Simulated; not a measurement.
Correlation energies from several functionals, in hartree. Species: Rn [Rn]; Lr67+ [Kr]. Calculated with a radial shooting solver on a logarithmic mesh with Libxc functionals: non-relativistic Kohn-Sham, LDA (Slater exchange, Perdew-Wang correlation), spin-polarised, spherical densities, point nucleus. Every spin shell is full or empty, so the densities are truly spherical. Functionals are evaluated on that one density, not self-consistently.

| functional | Rn | Lr67+ |
|---|---|---|
| PW92 | -8.9914 | -4.7965 |
| Wigner | -4.6460 | -2.0075 |
| Chachiyo | -8.8946 | -4.7716 |
| LYP | -4.6689 | -2.0620 |
| P86 | -5.9812 | -2.8985 |
| PW91 | -5.7050 | -2.4839 |
| TPSS | -5.3197 | -2.1614 |
| revTPSS | -5.3654 | -2.1746 |
| r2SCAN | -5.3677 | -2.1990 |

Run times: of two timed runs behind this, the shorter needed 0.22 s of wall time and the longer 0.42 s, on one thread (processor not recorded).
